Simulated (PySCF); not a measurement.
**Absolute configuration from chiroptical data**

Method used: TDDFT wB97X-D/aug-cc-pVDZ circular dichroism and optical rotation, one conformer, gas phase in PySCF 2.14.0. Geometry: GFN2-xTB.

Values for one enantiomer of C$_{2}$H$_{7}$FSi$_{4}$, R in 10⁻⁴⁰ esu² cm² (velocity form):
| λ (nm) | f | R |
| --- | --- | --- |
| 304 | 0.003 | -5.2 |
| 252 | 0.002 | +14.4 |
| 247 | 0.003 | -9.0 |
| 215 | 0.023 | +37.4 |
| 213 | 0.158 | -9.7 |
| 208 | 0.028 | +14.8 |
| 197 | 0.160 | -39.5 |
| 196 | 0.093 | -20.3 |

[α] at 589.3 nm: +17 deg dm⁻¹ (g/mL)⁻¹ (origin-invariant length gauge).

**Question.** Which structure gives these signs?
A. C#C[Si@@H]1[SiH2][SiH2][Si@@H]1F
B. C#C[Si@H]1[SiH2][SiH2][Si@H]1F

**Answer.** A. Its CIP labels in SMILES order are R, S; the other enantiomer gives every sign reversed.

Geometry of C#C[Si@@H]1[SiH2][SiH2][Si@@H]1F as run:
```xyz
14

C     3.490    0.069    0.588
C     2.311    0.028    0.831
Si    0.484   -0.007    1.110
Si   -0.689   -1.696   -0.074
Si   -1.967   -0.043   -1.176
Si   -0.746    1.635   -0.068
F     0.221    2.405   -1.130
H     4.523    0.100    0.392
H     0.385    0.008    2.582
H     0.130   -2.573   -0.923
H    -1.436   -2.646    0.765
H    -1.960   -0.038   -2.644
H    -3.402   -0.051   -0.846
H    -1.346    2.809    0.568
```

The PySCF run behind this (14 atoms in its input) took 3.3 min (wall time) on one thread of Arm Neoverse N1, with a peak memory of 1.1 GiB. The host was shared with other jobs.
